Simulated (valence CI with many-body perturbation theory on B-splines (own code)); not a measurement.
## Level structure of Lv XXXV

Calculated by relativistic CI+MBPT: four valence electrons over a frozen Dirac-Fock core [Xe] 4f14 5d10, a basis of 7 s, 7 p, 7 d, 7 f, 4 g, 2 h functions for each j, with the one-electron correlation potential Σ1 (screened to all orders), the two-electron term Σ2, the three-electron term Σ3, Breit, model QED; selected single and double excitations, second order for the rest, scaled by the run's own slope (own B-spline code, finite nucleus).

No measured spectrum was set against this ion. As an estimate, large intervals hold to a few tenths of a per cent, small ones and those within an open d or f shell to about a per cent. The start configuration was taken from a lighter ion of the sequence.

Levels 46 to 90 of 193, with energies above the lowest level, (5f5/2^4) J=4. "Leading %" is the weight of the configuration and term that name the level; weights of strongly mixed levels are sums over their largest components and can fall short. In the jj column 3d3/2^4 stands for four electrons in 3d with j = 3/2. Lifetimes count E1, E2, E3, M1 and M2 decay at the calculated energies, and are blank where another channel may lead or the interval is too uncertain; long ones can be off by a factor of two.

| No. | Configuration | Term | J | E (cm⁻¹) | Leading % | Lifetime | Leading jj |
| --- | --- | --- | --- | --- | --- | --- | --- |
| 46 | 5f4 | 3I | 7 | 207380 | 38 | 147 μs | 5f5/2^2 5f7/2^2 (96 %) |
| 47 | 5f4 | 1I | 6 | 209810 | 31 | 129 μs | 5f5/2^2 5f7/2^2 (91 %) |
| 48 | 5f4 | 1N | 10 | 216720 | 54 | 11.7 ms | 5f5/2^2 5f7/2^2 (97 %) |
| 49 | 5f4 | 3H | 4 | 216980 | 39 | 61.2 μs | 5f5/2^2 5f7/2^2 (98 %) |
| 50 | 5f4 | 3I | 5 | 220520 | 31 | 72.6 μs | 5f5/2^2 5f7/2^2 (83 %) |
| 51 | 5f4 | 3K | 6 | 220760 | 39 | 90.9 μs | 5f5/2^2 5f7/2^2 (94 %) |
| 52 | 5f4 | 5D | 2 | 224980 | 45 | 52.8 μs | 5f5/2^2 5f7/2^2 (91 %) |
| 53 | 5f4 | 3H | 5 | 225700 | 43 | 124 μs | 5f5/2^2 5f7/2^2 (90 %) |
| 54 | 5f4 | 5D | 3 | 227980 | 38 | 90.2 μs | 5f5/2^2 5f7/2^2 (90 %) |
| 55 | 5f4 | 3G | 4 | 228070 | 52 | 53.0 μs | 5f5/2^2 5f7/2^2 (95 %) |
| 56 | 5f4 | 3G | 3 | 228460 | 48 | 103 μs | 5f5/2^2 5f7/2^2 (91 %) |
| 57 | 5f3 6s | 5I° | 6 | 231890 | 69 | 35.9 μs | 5f5/2^2 5f7/2 6s (96 %) |
| 58 | 5f3 6s | 5I° | 5 | 233270 | 60 | 14.2 μs | 5f5/2^2 5f7/2 6s (94 %) |
| 59 | 5f4 | 5D | 0 | 233620 | 55 | 31.1 μs | 5f5/2^2 5f7/2^2 (94 %) |
| 60 | 5f4 | 1L | 8 | 233890 | 52 | 408 μs | 5f5/2^2 5f7/2^2 (98 %) |
| 61 | 5f4 | 3K | 7 | 237560 | 57 | 154 μs | 5f5/2^2 5f7/2^2 (98 %) |
| 62 | 5f3 6s | 3G° | 4 | 246830 | 33 | 4.96 μs | 5f5/2^2 5f7/2 6s (96 %) |
| 63 | 5f4 | 3G | 3 | 247100 | 31 | 60.0 μs | 5f5/2^2 5f7/2^2 (91 %) |
| 64 | 5f4 | 3H | 5 | 247190 | 43 | 32.4 μs | 5f5/2^2 5f7/2^2 (88 %) |
| 65 | 5f4 | 1I | 6 | 250060 | 44 | 394 μs | 5f5/2^2 5f7/2^2 (93 %) |
| 66 | 5f3 6s | 5F° | 2 | 251620 | 43 | 3.92 μs | 5f5/2^2 5f7/2 6s (97 %) |
| 67 | 5f4 | 3G | 4 | 252040 | 32 | 12.2 μs | 5f5/2^2 5f7/2^2 (91 %) |
| 68 | 5f3 6s | 5F° | 3 | 252540 | 48 | 2.14 μs | 5f5/2^2 5f7/2 6s (98 %) |
| 69 | 5f4 | 3P | 2 | 253500 | 35 | 51.3 μs | 5f5/2^2 5f7/2^2 (89 %) |
| 70 | 5f3 6s | 3I° | 5 | 253590 | 42 | 4.69 μs | 5f5/2^2 5f7/2 6s (100 %) |
| 71 | 5f4 | 3K | 7 | 256520 | 48 | 27.3 μs | 5f5/2 5f7/2^3 (94 %) |
| 72 | 5f4 | 3P | 1 | 257580 | 50 | 14.8 μs | 5f5/2^2 5f7/2^2 (90 %) |
| 73 | 5f3 6s | 3K° | 7 | 259160 | 40 | 17.9 μs | 5f5/2^2 5f7/2 6s (91 %) |
| 74 | 5f3 6s | 5F° | 1 | 263410 | 35 | 1.94 μs | 5f5/2^2 5f7/2 6s (96 %) |
| 75 | 5f4 | 5I | 8 | 264090 | 46 | 38.9 μs | 5f5/2 5f7/2^3 (92 %) |
| 76 | 5f3 6s | 3K° | 6 | 264570 | 60 | 10.8 μs | 5f5/2^2 5f7/2 6s (98 %) |
| 77 | 5f3 6s | 3F° | 2 | 266030 | 26 | 1.43 μs | 5f5/2^2 5f7/2 6s (95 %) |
| 78 | 5f3 6s | 1G° | 4 | 266600 | 33 | 759 ns | 5f5/2^2 5f7/2 6s (94 %) |
| 79 | 5f3 6s | 3G° | 3 | 267980 | 35 | 923 ns | 5f5/2^2 5f7/2 6s (96 %) |
| 80 | 5f4 | 3H | 4 | 268240 | 30 | 19.1 μs | 5f5/2^2 5f7/2^2 (65 %) |
| 81 | 5f3 6s | 5G° | 4 | 271250 | 53 | 1.73 μs | 5f5/2^2 5f7/2 6s (95 %) |
| 82 | 5f4 | 3F | 2 | 272990 | 44 | 24.1 μs | 5f5/2^2 5f7/2^2 (56 %) |
| 83 | 5f3 6s | 5D° | 0 | 274890 | 69 | 1.55 μs | 5f5/2^2 5f7/2 6s (100 %) |
| 84 | 5f3 6s | 3K° | 8 | 275000 | 43 | 2.98 μs | 5f5/2^2 5f7/2 6s (92 %) |
| 85 | 5f3 6s | 5G° | 3 | 276590 | 22 | 837 ns | 5f5/2^2 5f7/2 6s (95 %) |
| 86 | 5f4 | 3H | 6 | 277920 | 56 | 64.9 μs | 5f5/2 5f7/2^3 (55 %) |
| 87 | 5f3 6s | 5D° | 2 | 280010 | 42 | 1.11 μs | 5f5/2^2 5f7/2 6s (99 %) |
| 88 | 5f3 6s | 3L° | 7 | 280450 | 53 | 2.65 μs | 5f5/2^2 5f7/2 6s (98 %) |
| 89 | 5f4 | 3I | 5 | 281350 | 24 | 28.6 μs | 5f5/2 5f7/2^3 (94 %) |
| 90 | 5f4 | 3H | 4 | 281770 | 29 | 25.7 μs | 5f5/2 5f7/2^3 (75 %) |

Where two levels of one J and parity lie close, their mixing, g and order are uncertain.

The calculation behind this needed 3.5 min (wall time) on one thread of Intel Xeon at 2.3 GHz. The host was shared with other jobs, which can slow a run.
